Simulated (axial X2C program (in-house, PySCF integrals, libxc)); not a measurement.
Photoelectron levels of CnS by EOM-IP-CCSD

Computed with an in-house all-electron X2C program for linear molecules (integrals from PySCF): two-component X2C with atomic mean-field Coulomb and Gaunt terms, Gaussian nuclei, basis Cn dyall-cv3z, S dyall-av3z with contracted cores.

R = 2.215 Å (near the PBE0 minimum at charge 0 of the determinant lowest at the starting distance; the state shown can have its own minimum elsewhere).

Hartree–Fock spinors of CnS (one of each Kramers pair; a window near the gap, which can cut inner shells):

```
  ω  occupied  ε (eV)                    character
3/2       yes  -14.74             88% Cn d, 9% S p
1/2       yes  -14.46  36% Cn d, 34% S p, 16% Cn s
1/2       yes  -13.96  46% Cn d, 38% Cn s, 10% S p
5/2       yes  -13.86                     99% Cn d
3/2       yes   -9.82   74% S p, 13% Cn d, 5% Cn f
1/2       yes   -9.72   66% S p, 17% Cn p, 6% Cn d
1/2        no   -1.13  37% S p, 36% Cn p, 11% Cn d
1/2        no    0.90     78% Cn p, 7% S d, 7% S p
3/2        no    1.30     90% Cn p, 5% S p, 3% S d
1/2        no    1.42    70% Cn p, 22% S p, 3% S d
1/2        no    2.41   43% S p, 25% S s, 24% Cn p
3/2        no    2.81     92% S p, 4% Cn p, 3% S d
```

Vertical ionisation energies of CnS to the states of CnS⁺:

```csv
Ω of CnS⁺,vertical IE (eV),above lowest (cm⁻¹),ionised spinor,one-hole weight
3/2,9.287,0,"76% S pπ, 11% Cn dπ",0.93
1/2,9.713,3439,"63% S pπ, 12% Cn pπ",0.94
5/2,13.224,31755,99% Cn dδ,0.93
```

Q: What is the splitting of the first π pair in the table, and is it regular or inverted?

A: E(3/2) − E(1/2) = 0 − 3439 = -3439 cm⁻¹ at EOM-IP-CCSD: inverted, Ω = 3/2 lower. Splittings at this level can be off by ten to twenty per cent.

This point took 18 s on 1 thread of Arm Neoverse V2, on a shared host.

Reference electrons by ω block (each with its −ω partner): 1/2: 35, 3/2: 19, 5/2: 8, 7/2: 2. 18 electrons of CnS correlated (inner shells frozen), 90 natural virtual spinors (a truncated set); levels can be off by some tenths of an eV. Roots sought by Ω: (1/2: 4, 3/2: 3, 5/2: 1); rows need 60 % one-particle weight and stop where some Ω has no more roots. Missing are any skipped roots, higher Ω and states of a further excitation; these come out far too high here and may in truth be low or lowest. T1 of the reference 0.016 (Lee–Taylor). Number of frozen shells: Cn 6 s, 5 p, 3 d, 2 f; S 2 s, 1 p.
